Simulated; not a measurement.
Reaction (substitution at a C–Si bond): `C#C[SiH2][CH](F)[AlH2]` + `CCO` → `C#COCC` + `F[CH]([AlH2])[SiH3]`

Calculated with an electronic-structure code (gas phase, PBE0-D4/def2-TZVP geometries, no zero-point term in ΔE). CCSD(T)/CBS adds triple-zeta CCSD(T) − MP2 to the extrapolated MP2 energy (def2 sets, frozen cores). One conformer a species, not always the lowest.

| species | CCSD/CBS(def2) energy (Eh) |
| --- | --- |
| `C#C[SiH2][CH](F)[AlH2]` | -748.52636 |
| `CCO` | -154.86045 |
| `C#COCC` | -230.85525 |
| `F[CH]([AlH2])[SiH3]` | -672.47881 |

(1) Work out ΔE.

Largest T1 diagnostic among the species: 0.013.

## Answers

(1) ΔE = (-230.85525) + (-672.47881) − (-748.52636) − (-154.86045) = 0.05275 Eh = +33.1 kcal/mol. CCSD(T)/CBS gives +33.8 kcal/mol.

The D4 term adds +1.8 kcal/mol with B3LYP and +0.9 kcal/mol with PBE0; it sums over pairs of atoms, weighted by their polarisabilities, and B3LYP, whose exchange is more repulsive, gets the larger term. From PBE to PBE0 (25 % exact exchange), in def2-TZVPP and without D4, ΔE moves by +1.3 kcal/mol.

B3LYP here is the variant with VWN-RPA as its local correlation; programs differ in this.

Wall times of runs on species here (9 to 12 atoms): PBE0-D4/def2-TZVPP single point (4 runs), 1.4 to 4.5 s each on 2 to 4 threads; PBE0-D4/def2-TZVP vibrational analysis (2 runs), 63 s to 3 min each on 2 threads. They ran on Arm Neoverse V1 or Intel Xeon 6975P-C (where recorded). Some hosts were shared, so the times are rough. The program was a development build.
